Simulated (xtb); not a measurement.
The xtb input:
```
$ xtb mol.xyz --gfn 2 --chrg -1 --etemp 1000 --json

# file mol.xyz
19

C     -3.93813186     0.42639056    -0.18092036
O     -2.66673274     0.37620914     0.39975709
C     -1.67106276    -0.04251117    -0.51103363
C     -0.30625530    -0.04512537     0.17319723
O      0.62913748    -0.50248614    -0.75970812
C      1.92040989    -0.78570668    -0.19492530
C      2.73596814     0.41856462     0.40718386
O      3.94841891     0.08901534     0.74170506
H     -4.25123502    -0.56067449    -0.54990048
H     -3.96872453     1.13338012    -1.02186076
H     -4.62798104     0.75731419     0.59446895
H     -1.89534388    -1.05535982    -0.88046116
H     -1.63840267     0.63301139    -1.37882993
H     -0.33803835    -0.70667956     1.05412469
H     -0.07216048     0.96936563     0.52334192
H      2.49653426    -1.20090522    -1.02455141
H      1.81384710    -1.56113191     0.57912330
H      2.65500603     1.24483778    -0.38776092
H      2.09434067     0.81526367     1.27726250
```

Problem. Give the total energy (a free energy at this electronic temperature) at the level GFN2-xTB in xtb 6.7.1.

Solution. -28.6522 Eh

Problem. What is the computed HOMO-LUMO gap (GFN2-xTB)?

Solution. 5.74 eV

Problem. What is the computed partial charges in atom order (GFN2-xTB)?

Solution. C1 0.05, O2 -0.32, C3 0.08, C4 0.10, O5 -0.36, C6 0.06, C7 0.18, O8 -0.76, H9 0.02, H10 0.02, H11 0.05, H12 0.02, H13 0.02, H14 0.02, H15 0.03, H16 0.02, H17 -0.01, H18 -0.11, H19 -0.12
